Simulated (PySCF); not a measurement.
Computed shifts of a molecule C5H6O2, KT2/pcSseg-1 (PySCF), GIAO, gas phase, equivalent atoms averaged, in ppm (number of nuclei): ¹³C: 117.0 (1), 102.7 (1), 80.4 (1), 76.7 (1), 29.3 (1). ¹H: 6.89 (1), 6.65 (1), 3.10 (1), 1.89 (3). References: ¹³C against TMS (σ = 185.1 ppm); ¹⁷O against H2O (σ = 330.4 ppm); ¹H against TMS (σ = 31.47 ppm), references at their B3LYP-D3(BJ)/def2-TZVP geometries, non-relativistic. The structure is a stationary point at ωB97X-D3(BJ)/def2-SVP. Other conformers were not sampled.

Identify the compound among the candidates.
A. O=CCC1=COC1
B. C#C[C@H]1O[C@@H](C)O1
C. C=C=COCC=O
D. C=C1O[C@H](C)C1=O

B, C#C[C@H]1O[C@@H](C)O1
